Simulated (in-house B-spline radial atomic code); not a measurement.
# Binding energies in U27+

NIST's tabulated ground configuration is [Kr] 4d10 4f14 5s2 5p3; each binding energy is the energy of the ion with one electron taken from that subshell, relaxed, less that of the parent. Computed with an all-electron radial atomic-structure program (B-spline basis): Dirac-Hartree-Fock, average of configuration, Fermi nucleus of rms radius 5.8571 fm. Energies include first-order Breit, QED and recoil terms.

| subshell | X-ray name | binding energy (eV) | -ε (eV) | relaxation (eV) |
| --- | --- | --- | --- | --- |
| 1s | K | 116346 | 117172.3 | 89.8 |
| 2s | L1 | 22509 | 22659.7 | 48.6 |
| 3s | M1 | 6283.2 | 6327.9 | 22.7 |
| 3d3/2 | M4 | 4457.9 | 4490.7 | 24.5 |
| 3d5/2 | M5 | 4281.1 | 4310.4 | 23.5 |
| 4s | N1 | 2149.7 | 2161.3 | 5.8 |
| 4d3/2 | N4 | 1481.3 | 1487.9 | 5.0 |
| 4d5/2 | N5 | 1437.6 | 1443.2 | 4.6 |
| 4f5/2 | N6 | 1088.7 | 1094.2 | 5.4 |
| 4f7/2 | N7 | 1077.5 | 1082.5 | 5.2 |
| 5s | O1 | 952.7 | 955.0 | 0.6 |
| 5p | O2,3 | 838.4 | 840.0 | 0.5 |

Relaxation = -ε minus the binding energy without Breit, QED and recoil terms.

Question: What does it cost to remove both a 4s and a 4f7/2 electron?

Answer: 3288.3 eV, which is 61.11 eV more than the two single binding energies together.

Question: What does it cost to remove both a 5s and a 5p electron?

Answer: 1823.4 eV, which is 32.26 eV more than the two single binding energies together.

Question: What does it cost to remove two 1s electrons?

Answer: 234750 eV, which is 2054 eV more than the two single binding energies together.

Timing: 24 timed runs behind this took 1.3 to 1.9 s of wall time each (median 1.4 s), on one thread (processor not recorded).
